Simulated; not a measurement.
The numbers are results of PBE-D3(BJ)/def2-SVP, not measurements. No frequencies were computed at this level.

Input:
```yaml
crystal:
  periodic: [false, false, false]
  atoms:
    - { symbol: Ta, position_ang: [-0.079747, -0.132817, 0.088567] }
    - { symbol: O, position_ang: [1.489788, -0.361887, 0.770278] }
    - { symbol: N, position_ang: [-0.08963, 1.568661, -0.961267] }
    - { symbol: C, position_ang: [-1.043576, 1.884456, -1.999144] }
    - { symbol: C, position_ang: [0.957521, 2.567705, -0.914033] }
    - { symbol: H, position_ang: [-1.528032, 2.854044, -1.812378] }
    - { symbol: H, position_ang: [-0.555053, 1.944193, -2.983343] }
    - { symbol: H, position_ang: [-1.819691, 1.118578, -2.052562] }
    - { symbol: H, position_ang: [1.476033, 2.642943, -1.880438] }
    - { symbol: H, position_ang: [0.545652, 3.558123, -0.675233] }
    - { symbol: H, position_ang: [1.678285, 2.287564, -0.146816] }
    - { symbol: N, position_ang: [-1.422001, -0.029422, 1.56607] }
    - { symbol: C, position_ang: [-1.150402, -0.366923, 2.94783] }
    - { symbol: C, position_ang: [-2.737241, 0.554106, 1.437115] }
    - { symbol: H, position_ang: [-1.225644, 0.51966, 3.593354] }
    - { symbol: H, position_ang: [-1.8658, -1.114276, 3.318102] }
    - { symbol: H, position_ang: [-0.142162, -0.772785, 3.020483] }
    - { symbol: H, position_ang: [-3.518315, -0.151688, 1.755506] }
    - { symbol: H, position_ang: [-2.834671, 1.456259, 2.05943] }
    - { symbol: H, position_ang: [-2.932028, 0.835698, 0.400492] }
    - { symbol: N, position_ang: [-0.500738, -1.672768, -1.114543] }
    - { symbol: C, position_ang: [-1.834537, -2.059581, -1.512491] }
    - { symbol: C, position_ang: [0.465202, -2.65721, -1.555766] }
    - { symbol: H, position_ang: [-1.917836, -2.130881, -2.606852] }
    - { symbol: H, position_ang: [-2.104427, -3.042026, -1.096728] }
    - { symbol: H, position_ang: [-2.566597, -1.330365, -1.160224] }
    - { symbol: H, position_ang: [0.234059, -3.650143, -1.144501] }
    - { symbol: H, position_ang: [0.469651, -2.739711, -2.651552] }
    - { symbol: H, position_ang: [1.455973, -2.356174, -1.217535] }
basis:
  gaussian: { orbitals: def2-svp }
hamiltonian:
  xc: pbe
  dispersion: d3bj
relax:
  max_steps: 150
```

Output:

```
Functional definition: PBE
2955 factors; their error is unknown
mean field evaluation 1: about -14526.5833 eV, gradient 1.3e2 eV
mean field evaluation 2: about -14316.2286 eV, gradient 3.1e2 eV
mean field evaluation 4: about -14560.0875 eV, gradient 4.1e1 eV
mean field evaluation 8: about -14563.1266 eV, gradient 2.0e0 eV
mean field evaluation 16: about -14562.9881 eV, gradient 1.7e-2 eV
mean field -14562.98813770 eV, -535.1799429125 hartree, gradient 5.5e-5 eV, S^2 0.000000; 0 other end points of the search recorded, 0 dependent functions left out
reference -14562.98819926 eV, -535.1799451750 hartree; 48, 48 occupied and 214, 214 virtual orbitals, 2955 factors
relax step   1: F+E_penalty+E_count = -14563.79452063 eV  Δ(F+E_penalty+E_count) = +0.000e0 eV  max|allowed force component| = 1.232e0 eV/Å  Δτ_max = 0.0000 Å  (37 SCF iters, accepted)
these checks for a lower state are left out or cut short: starts, cluster_reference, orbital_swaps, neighbouring_geometries, increment
2955 factors; their error is unknown
mean field evaluation 32: about -14563.1631 eV, gradient 1.4e-5 eV
mean field -14563.16314432 eV, -535.1863742871 hartree, gradient 1.4e-5 eV, S^2 0.000000; 0 other end points of the search recorded, 0 dependent functions left out
reference -14563.16320617 eV, -535.1863765600 hartree; 48, 48 occupied and 214, 214 virtual orbitals, 2955 factors
relax step   2: F+E_penalty+E_count = -14563.96192920 eV  Δ(F+E_penalty+E_count) = -1.674e-1 eV  max|allowed force component| = 2.434e-1 eV/Å  Δτ_max = 0.0680 Å  (33 SCF iters, accepted)
these checks for a lower state are left out or cut short: starts, cluster_reference, orbital_swaps, neighbouring_geometries, increment
2955 factors; their error is unknown
mean field -14563.17434305 eV, -535.1867858331 hartree, gradient 7.9e-6 eV, S^2 0.000000; 0 other end points of the search recorded, 0 dependent functions left out
reference -14563.17440477 eV, -535.1867881013 hartree; 48, 48 occupied and 214, 214 virtual orbitals, 2955 factors
relax step   3: F+E_penalty+E_count = -14563.97623663 eV  Δ(F+E_penalty+E_count) = -1.431e-2 eV  max|allowed force component| = 6.921e-2 eV/Å  Δτ_max = 0.0624 Å  (34 SCF iters, accepted)
these checks for a lower state are left out or cut short: starts, cluster_reference, orbital_swaps, neighbouring_geometries, increment
2955 factors; their error is unknown
mean field -14563.17471248 eV, -535.1867994093 hartree, gradient 7.7e-6 eV, S^2 0.000000; 0 other end points of the search recorded, 0 dependent functions left out
reference -14563.17477413 eV, -535.1868016750 hartree; 48, 48 occupied and 214, 214 virtual orbitals, 2955 factors
relax step   4: F+E_penalty+E_count = -14563.97792889 eV  Δ(F+E_penalty+E_count) = -1.692e-3 eV  max|allowed force component| = 3.490e-2 eV/Å  Δτ_max = 0.0279 Å  (35 SCF iters, accepted)
these checks for a lower state are left out or cut short: starts, cluster_reference, orbital_swaps, neighbouring_geometries, increment
2955 factors; their error is unknown
mean field -14563.17492220 eV, -535.1868071162 hartree, gradient 7.8e-6 eV, S^2 0.000000; 0 other end points of the search recorded, 0 dependent functions left out
reference -14563.17498374 eV, -535.1868093778 hartree; 48, 48 occupied and 214, 214 virtual orbitals, 2955 factors
relax step   5: F+E_penalty+E_count = -14563.97926221 eV  Δ(F+E_penalty+E_count) = -1.333e-3 eV  max|allowed force component| = 1.587e-2 eV/Å  Δτ_max = 0.0464 Å  (33 SCF iters, accepted)
these checks for a lower state are left out or cut short: starts, cluster_reference, orbital_swaps, neighbouring_geometries, increment
2955 factors; their error is unknown
mean field -14563.17547071 eV, -535.1868272739 hartree, gradient 7.6e-6 eV, S^2 0.000000; 0 other end points of the search recorded, 0 dependent functions left out
reference -14563.17553222 eV, -535.1868295340 hartree; 48, 48 occupied and 214, 214 virtual orbitals, 2955 factors
relax step   6: F+E_penalty+E_count = -14563.97963457 eV  Δ(F+E_penalty+E_count) = -3.724e-4 eV  max|allowed force component| = 1.485e-2 eV/Å  Δτ_max = 0.0298 Å  (34 SCF iters, accepted)
these checks for a lower state are left out or cut short: starts, cluster_reference, orbital_swaps, neighbouring_geometries, increment
2955 factors; their error is unknown
mean field evaluation 64: about -14563.1761 eV, gradient 3.5e-4 eV
mean field -14563.17614660 eV, -535.1868521124 hartree, gradient 7.8e-6 eV, S^2 0.000000; 0 other end points of the search recorded, 0 dependent functions left out
reference -14563.17620807 eV, -535.1868543710 hartree; 48, 48 occupied and 214, 214 virtual orbitals, 2955 factors
relax step   7: F+E_penalty+E_count = -14563.97980118 eV  Δ(F+E_penalty+E_count) = -1.666e-4 eV  max|allowed force component| = 2.025e-2 eV/Å  Δτ_max = 0.0336 Å  (35 SCF iters, accepted)
these checks for a lower state are left out or cut short: starts, cluster_reference, orbital_swaps, neighbouring_geometries, increment
2955 factors; their error is unknown
mean field -14563.17645938 eV, -535.1868636068 hartree, gradient 7.6e-6 eV, S^2 0.000000; 0 other end points of the search recorded, 0 dependent functions left out
reference -14563.17652084 eV, -535.1868658654 hartree; 48, 48 occupied and 214, 214 virtual orbitals, 2955 factors
relax step   8: F+E_penalty+E_count = -14563.97985758 eV  Δ(F+E_penalty+E_count) = -5.640e-5 eV  max|allowed force component| = 1.118e-2 eV/Å  Δτ_max = 0.0127 Å  (36 SCF iters, accepted)
these checks for a lower state are left out or cut short: starts, cluster_reference, orbital_swaps, neighbouring_geometries, increment
2955 factors; their error is unknown
mean field -14563.17648305 eV, -535.1868644766 hartree, gradient 7.7e-6 eV, S^2 0.000000; 0 other end points of the search recorded, 0 dependent functions left out
reference -14563.17654451 eV, -535.1868667353 hartree; 48, 48 occupied and 214, 214 virtual orbitals, 2955 factors
relax step   9: F+E_penalty+E_count = -14563.97987976 eV  Δ(F+E_penalty+E_count) = -2.218e-5 eV  max|allowed force component| = 4.541e-3 eV/Å  Δτ_max = 0.0031 Å  (36 SCF iters, accepted)
2955 factors; their error is unknown
mean field evaluation 96: about -14563.3233 eV, gradient 6.9e-2 eV
mean field -14563.17648305 eV, -535.1868644766 hartree, gradient 2.9e-5 eV, S^2 0.000000; 1 other end points of the search recorded, 0 dependent functions left out
reference -14563.17654451 eV, -535.1868667353 hartree; 48, 48 occupied and 214, 214 virtual orbitals, 2955 factors
Total energy: -14563.97994122 eV, -535.2163910198 hartree
Atom 0 at    -0.032280    -0.137247     0.106889 Å, force     0.003377    -0.002097     0.002978 eV/Å
Atom 1 at     1.558938    -0.369188     0.798407 Å, force    -0.002213     0.001142    -0.001611 eV/Å
Atom 2 at    -0.043167     1.565373    -0.976402 Å, force     0.004541     0.002652     0.002896 eV/Å
Atom 3 at    -1.120872     1.879021    -1.895077 Å, force    -0.000449     0.000170    -0.001376 eV/Å
Atom 4 at     1.010972     2.566443    -0.981102 Å, force    -0.002125    -0.002424    -0.000147 eV/Å
Atom 5 at    -1.631813     2.836601    -1.630527 Å, force    -0.000670     0.000642     0.000017 eV/Å
Atom 6 at    -0.754600     1.979570    -2.945657 Å, force    -0.000629    -0.000036    -0.001302 eV/Å
Atom 7 at    -1.895287     1.082329    -1.900927 Å, force    -0.001149     0.000031    -0.000300 eV/Å
Atom 8 at     1.456208     2.688426    -1.998283 Å, force     0.000258    -0.000023    -0.000775 eV/Å
Atom 9 at     0.625880     3.567752    -0.670759 Å, force    -0.000883     0.000150    -0.000073 eV/Å
Atom 10 at     1.822625     2.281021    -0.284755 Å, force     0.000979    -0.000432     0.000957 eV/Å
Atom 11 at    -1.389267    -0.008609     1.595082 Å, force     0.002334    -0.002525     0.002103 eV/Å
Atom 12 at    -1.134655    -0.312032     2.993802 Å, force    -0.000143     0.000511    -0.002138 eV/Å
Atom 13 at    -2.739704     0.465269     1.359205 Å, force    -0.000561     0.000900     0.000164 eV/Å
Atom 14 at    -1.299413     0.581275     3.643913 Å, force    -0.000209     0.000689     0.000274 eV/Å
Atom 15 at    -1.811837    -1.117586     3.367631 Å, force    -0.000716    -0.000096    -0.000328 eV/Å
Atom 16 at    -0.090155    -0.649816     3.135512 Å, force     0.001200    -0.000349     0.000017 eV/Å
Atom 17 at    -3.506208    -0.300199     1.632239 Å, force    -0.000698    -0.000451    -0.000012 eV/Å
Atom 18 at    -2.966111     1.384974     1.951547 Å, force    -0.000819     0.000911    -0.000086 eV/Å
Atom 19 at    -2.898854     0.725366     0.290825 Å, force    -0.000912     0.000065    -0.000569 eV/Å
Atom 20 at    -0.472034    -1.706584    -1.083239 Å, force     0.004208     0.000268    -0.001319 eV/Å
Atom 21 at    -1.818509    -1.944802    -1.567033 Å, force    -0.001354    -0.000590     0.000145 eV/Å
Atom 22 at     0.467513    -2.733598    -1.502449 Å, force    -0.001251     0.001485     0.001356 eV/Å
Atom 23 at    -1.869306    -1.943597    -2.683022 Å, force    -0.000305     0.000034    -0.000835 eV/Å
Atom 24 at    -2.216132    -2.929259    -1.219581 Å, force    -0.001243    -0.000595     0.000144 eV/Å
Atom 25 at    -2.524811    -1.167976    -1.203544 Å, force    -0.001166     0.000356    -0.000382 eV/Å
Atom 26 at     0.153533    -3.745645    -1.148980 Å, force    -0.000344    -0.001023     0.000340 eV/Å
Atom 27 at     0.546844    -2.786196    -2.615174 Å, force    -0.000724     0.000358    -0.000808 eV/Å
Atom 28 at     1.476537    -2.527752    -1.096723 Å, force     0.001666     0.000277     0.000669 eV/Å
Dipole moment:    -0.693951     0.101226    -0.301710 e Å
```

Cost: about 2.7 core-minutes (a rough figure).
